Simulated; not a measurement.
Isoelectronic series with 66 electrons, all held in the configuration [Xe] 4f10 6s2, which need not be the ground one along the series. Calculated with a radial shooting solver on a logarithmic mesh with Libxc functionals: scalar-relativistic Kohn-Sham, LDA (Slater exchange, Perdew-Wang correlation), spin-unpolarised, spherical densities, point nucleus. Total energies (hartree) and orbital eigenvalues (hartree):

ion    E (hartree)         4f         6s
Dy     -12149.3553   -0.12215   -0.14319
W8+    -16108.5884   -7.44049   -3.49152
Pb16+  -20758.5676  -19.71424   -9.27907
Th24+  -26157.6374  -36.26538  -17.33415
Cf32+  -32391.0288  -56.91816  -27.73625
Sg40+  -39586.6646  -81.59152  -40.68270
Fl48+  -47953.7533  -110.2311  -56.52130

4f drops below 6s between Dy and W8+.

Run times: 7 timed runs behind this took 0.15 to 0.19 s of wall time each (median 0.15 s), on one thread (processor not recorded).
